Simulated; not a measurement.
`[O]=[V]([OH])([OH])[OH]` + `CC[SiH2]Br` → `[CH3][V](=[O])([OH])[OH]` + `OC[SiH2]Br`  (redistribution)

Calculated with an electronic-structure code (gas phase, PBE0-D4/def2-TZVP geometries, no zero-point term in ΔE). CCSD(T)/CBS adds triple-zeta CCSD(T) − MP2 to the extrapolated MP2 energy (def2 sets, frozen cores). Functionals use def2-TZVPP. For Br, V outer-core shells are correlated without core-valence functions, which leaves a few kJ/mol of doubt a bond. Scalar relativity is left out up to krypton. Each species was taken in one conformer, which may not be the lowest.

```csv
species,r2SCANh-D4 energy (Eh)
`[O]=[V]([OH])([OH])[OH]`,-1246.83107
`CC[SiH2]Br`,-2944.07130
`[CH3][V](=[O])([OH])[OH]`,-1210.85261
`OC[SiH2]Br`,-2979.97046
```

**Question.** Work out ΔE.

**Answer.** ΔE = (-1210.85261) + (-2979.97046) − (-1246.83107) − (-2944.07130) = 0.07930 Eh = +208.2 kJ/mol. CCSD(T)/CBS gives +199.6 kJ/mol.

Largest T1 diagnostic among the species: 0.032, so the coupled-cluster value is less sure than usual.

From BLYP to BHLYP (50 % exact exchange), in def2-TZVPP and without D4, ΔE moves by −7.0 kJ/mol. At CCSD(T), def2-SVP lies +12.0 kJ/mol from the extrapolated value and def2-TZVPP +1.5 kJ/mol. In def2-TZVPP, CCSD(T) changes the Hartree–Fock value by +11.7 kJ/mol (the triples alone add +8.9 kJ/mol) and MP2 changes it by +28.1 kJ/mol.

Wall-clock times of runs on species here (8 to 11 atoms): PBE0-D4/def2-TZVPP single point (4 runs), 1.7 to 2.8 s each; CCSD(T)/def2-TZVPP single point (4 runs), 94 s to 3.3 min each. They ran on 4 threads of various AMD EPYC, Arm Neoverse and Intel Xeon processors. The hosts were shared, so the times are rough. The program was a development build.
